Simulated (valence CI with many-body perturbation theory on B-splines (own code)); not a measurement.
# E1 line list for Cn LXXXI

Method: configuration interaction combined with many-body perturbation theory (CI+MBPT): four valence electrons over a frozen Dirac-Fock core [Ar] 3d10, a basis of 11 s, 11 p, 10 d, 8 f, 5 g, 2 h functions for each j, with the one-electron correlation potential Σ1 (screened to all orders), the two-electron term Σ2, the three-electron term Σ3, Breit, model QED; selected single and double excitations, second order for the rest, scaled by the run's own slope (own B-spline code, finite nucleus).

No measured spectrum was set against this ion. As an estimate, large intervals hold to a few tenths of a per cent, small ones and those within an open d or f shell to about a per cent. Among the levels kept, up to 630 cm⁻¹ of a level comes from second order outside the variational space, and about a tenth of that is noise between levels of different J, which matters for small intervals. The start configuration was taken from a lighter ion of the sequence.

Lines 51 to 100 of 562 in falling wavelength, among levels below 3102.9 eV, chosen from the strongest by gf and those to the six lowest levels. Wavelengths and rates use the calculated energies. Electric multipoles are in the length gauge, E1 and E2 with the static RPA response of the core. Weak lines are less certain than strong ones. Lines between different terms over intervals too small for the method are left out, as are lines whose strength nearly cancels. Where a level lies close to another of its J and parity, the split of strength between their lines is uncertain. The highest levels of a list are the least certain.

Levels are named by their leading jj configuration (3d3/2^4 stands for four electrons in 3d with j = 3/2), which in mixed levels can hold well under half, so a name can repeat and another be missing. Letters in brackets count levels of one name in rising energy.

```
λ vac (nm)                           Upper                           Lower   A (s⁻¹)  S (a.u.)
     5.642       (4p1/2^2 4p3/2 4d5/2) J=2  (4s 4p1/2 4p3/2 4d5/2) J=2 [b]  6.83e+10  3.03e-02
     5.636          (4s 4p1/2^2 4d5/2) J=2          (4s^2 4p1/2 4d5/2) J=3  1.07e+11  4.75e-02
     5.626          (4s 4p1/2^2 4d3/2) J=2          (4s^2 4p1/2 4d3/2) J=2  7.23e+10  3.18e-02
     5.615  (4s 4p1/2 4p3/2 4f7/2) J=4 [c]          (4s^2 4p3/2 4f7/2) J=4  3.62e+10  2.84e-02
     5.609  (4s 4p1/2 4p3/2 4d5/2) J=3 [d]          (4s^2 4p3/2 4d5/2) J=3  6.26e+10  3.82e-02
     5.594  (4s 4p1/2 4p3/2 4f7/2) J=3 [c]          (4s^2 4p3/2 4f7/2) J=4  7.94e+10  4.80e-02
     5.588  (4s 4p1/2 4d3/2 4d5/2) J=3 [c]          (4s^2 4d3/2 4d5/2) J=4  5.36e+10  3.23e-02
     5.585           (4p1/2^2 4d3/2^2) J=2          (4s 4p1/2 4d3/2^2) J=3  1.31e+11  5.61e-02
     5.569  (4s 4p1/2 4p3/2 4f7/2) J=4 [c]          (4s^2 4p3/2 4f7/2) J=3  3.19e+10  2.45e-02
     5.565  (4s 4p1/2 4p3/2 4d5/2) J=4 [b]          (4s^2 4p3/2 4d5/2) J=4  4.02e+10  3.07e-02
     5.548  (4s 4p1/2 4p3/2 4f7/2) J=5 [c]          (4s^2 4p3/2 4f7/2) J=5  6.38e+10  5.92e-02
     5.537  (4s 4p1/2 4p3/2 4d5/2) J=2 [d]          (4s^2 4p3/2 4d5/2) J=3  8.19e+10  3.43e-02
     5.518  (4s 4p1/2 4p3/2 4f5/2) J=2 [d]      (4s^2 4p3/2 4f5/2) J=3 [b]  5.75e+10  2.39e-02
     5.498  (4s 4p1/2 4p3/2 4f5/2) J=3 [d]          (4s^2 4p3/2 4f5/2) J=4  5.92e+10  3.40e-02
     5.495  (4s 4p1/2 4p3/2 4f7/2) J=4 [d]          (4s^2 4p3/2 4f7/2) J=5  6.77e+10  4.99e-02
     5.476       (4p1/2^2 4p3/2 4d5/2) J=2  (4s 4p1/2 4p3/2 4d5/2) J=3 [b]  9.05e+10  3.67e-02
     5.470       (4p1/2^2 4p3/2 4d5/2) J=3  (4s 4p1/2 4p3/2 4d5/2) J=4 [c]  7.90e+10  4.47e-02
     5.443          (4s 4p1/2^2 4p3/2) J=1          (4s^2 4p1/2 4p3/2) J=2  1.31e+11  3.12e-02
     5.420      (4s 4p1/2 4p3/2^2) J=2 [b]              (4s^2 4p3/2^2) J=2  7.79e+10  3.06e-02
     5.392  (4s 4p1/2 4p3/2 4d5/2) J=3 [c]          (4s^2 4p3/2 4d5/2) J=4  8.21e+10  4.45e-02
     5.309  (4s 4p1/2 4p3/2 4d5/2) J=4 [c]          (4s^2 4p3/2 4d5/2) J=4  3.24e+10  2.15e-02
     5.304           (4p1/2^2 4p3/2^2) J=2          (4s 4p1/2 4p3/2^2) J=3  1.48e+11  5.47e-02
     5.294  (4s 4p1/2 4p3/2 4d3/2) J=2 [d]          (4s^2 4p3/2 4d3/2) J=3  9.02e+10  3.30e-02
     5.284          (4s 4p1/2^2 4p3/2) J=1          (4s^2 4p1/2 4p3/2) J=1  3.98e+10  8.69e-03
     5.277       (4p1/2^2 4p3/2 4d5/2) J=4      (4s 4p1/2 4p3/2 4d5/2) J=5  1.48e+11  9.66e-02
     5.222       (4p1/2^2 4p3/2 4d5/2) J=3  (4s 4p1/2 4p3/2 4d5/2) J=4 [b]  5.96e+10  2.93e-02
     5.219       (4p1/2^2 4p3/2 4d3/2) J=3      (4s 4p1/2 4p3/2 4d3/2) J=4  1.71e+11  8.40e-02
     5.177           (4p1/2^2 4d3/2^2) J=2      (4s 4p1/2 4d3/2^2) J=2 [a]  6.07e+10  2.08e-02
     5.154       (4p1/2^2 4p3/2 4d3/2) J=2  (4s 4p1/2 4p3/2 4d3/2) J=3 [a]  1.15e+11  3.87e-02
     4.888       (4p1/2^2 4p3/2 4d5/2) J=4  (4s 4p1/2 4p3/2 4d5/2) J=4 [a]  5.88e+10  3.05e-02
     4.823       (4p1/2^2 4p3/2 4d3/2) J=1  (4s 4p1/2 4p3/2 4d3/2) J=2 [a]  1.11e+11  1.85e-02
     4.545          (4s 4p1/2^2 4d3/2) J=1          (4s 4p1/2^2 4p3/2) J=1  7.39e+10  1.03e-02
     4.421          (4s 4p1/2^2 4d3/2) J=2          (4s 4p1/2^2 4p3/2) J=1  1.62e+10  3.46e-03
     4.336       (4p1/2^2 4p3/2 4d3/2) J=2           (4p1/2^2 4p3/2^2) J=2  7.79e+10  1.57e-02
     4.307          (4s^2 4p1/2 4d3/2) J=2          (4s^2 4p1/2 4p3/2) J=2  6.78e+10  1.34e-02
     4.293  (4s 4p1/2 4d3/2 4d5/2) J=4 [b]  (4s 4p1/2 4p3/2 4d5/2) J=4 [b]  6.47e+10  2.27e-02
     4.207          (4s^2 4p1/2 4d3/2) J=2          (4s^2 4p1/2 4p3/2) J=1  4.35e+09  7.99e-04
     4.174          (4s 4p1/2^2 4d3/2) J=1          (4s 4p1/2^2 4p3/2) J=2  2.16e+10  2.32e-03
     4.068          (4s 4p1/2^2 4d3/2) J=2          (4s 4p1/2^2 4p3/2) J=2  7.80e+10  1.30e-02
     4.068      (4s 4p1/2 4d3/2 4d5/2) J=5      (4s 4p1/2 4p3/2 4d5/2) J=5  8.74e+10  3.20e-02
     3.979          (4s^2 4d3/2 4f5/2) J=4          (4s^2 4d3/2 4d5/2) J=4  5.34e+10  1.50e-02
     3.756          (4s^2 4p1/2 4d3/2) J=1          (4s^2 4p1/2 4p3/2) J=1  5.02e+10  3.94e-03
     3.550          (4s^2 4d3/2 4f7/2) J=5          (4s^2 4p3/2 4f5/2) J=4  1.19e+11  2.90e-02
     3.498  (4s 4p1/2 4p3/2 4f7/2) J=5 [b]  (4s 4p1/2 4p3/2 4d5/2) J=4 [c]  8.04e+10  1.87e-02
     3.496  (4s 4p1/2 4p3/2 4f7/2) J=3 [c]  (4s 4p1/2 4p3/2 4d5/2) J=2 [d]  3.38e+11  4.99e-02
     3.491          (4s^2 4p3/2 4f7/2) J=3          (4s^2 4p3/2 4d5/2) J=3  1.28e+11  1.88e-02
     3.476  (4s 4p1/2 4p3/2 4f7/2) J=4 [c]  (4s 4p1/2 4p3/2 4d5/2) J=3 [d]  2.45e+11  4.56e-02
     3.473          (4s^2 4p3/2 4f7/2) J=4          (4s^2 4p3/2 4d5/2) J=3  4.02e+11  7.49e-02
     3.460      (4s 4p1/2 4p3/2 4f7/2) J=1      (4s 4p1/2 4p3/2 4d5/2) J=0  3.09e+11  1.90e-02
     3.457          (4s^2 4d3/2 4f7/2) J=4      (4s^2 4p3/2 4f5/2) J=3 [b]  2.29e+11  4.20e-02
```

Timing: the calculation behind this took 2.4 min (wall time) on one thread of Arm Neoverse V2. The host was shared, so the time is rough.
